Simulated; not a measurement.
Reactions of CH6AlBO (`[CH3][AlH][BH]O`).

Isolated molecules relaxed with PBE0-D4/def2-TZVP; ΔE leaves out vibrations. CCSD(T)/CBS is the MP2 limit (def2-TZVPP, def2-QZVPP) plus CCSD(T) − MP2 in def2-TZVPP, frozen cores. This one scheme is used for every species. DFT in def2-TZVPP. B3LYP here is the variant with VWN-RPA as its local correlation; programs differ in this. One conformer a species, not always the lowest.

| reaction | CCSD(T)/CBS(def2) (kcal/mol) |
| --- | --- |
| `[CH3][AlH][BH]O` + `[SiH3][SiH2]S` → `CS[SiH2][SiH3]` + `O[BH][AlH2]` | 11.8 |
| `[CH3][AlH][BH]O` + `O[SiH2][SiH3]` → `[CH3][AlH][O][SiH2][SiH3]` + `BO` | ? |
| `[CH3][AlH][BH]O` + `ClBC1CO1` → `[CH3][Al]([Cl])[BH]O` + `BC1CO1` | -21.2 |
| `[CH3][AlH][BH]O` + H–F → `O[BH][AlH][F]` + CH₄ | -48.6 |
| `[CH3][AlH][BH]O` → `B[O][AlH][CH3]` | -45.6 |

Q: Fill in the missing values. (Estimate.)

A: the program gave: `[CH3][AlH][BH]O` + `O[SiH2][SiH3]` → `[CH3][AlH][O][SiH2][SiH3]` + `BO`: -52.0 kcal/mol.

Largest T1 diagnostic: 0.014, for `O[BH][AlH][F]`.

Wall times of runs on species here: PBE0-D4/def2-TZVP vibrational analysis (11 runs), 1.2 s to 3.1 min each. They ran on 2 threads of various AMD EPYC and Arm Neoverse processors (where recorded). Some shared hosts; development build.
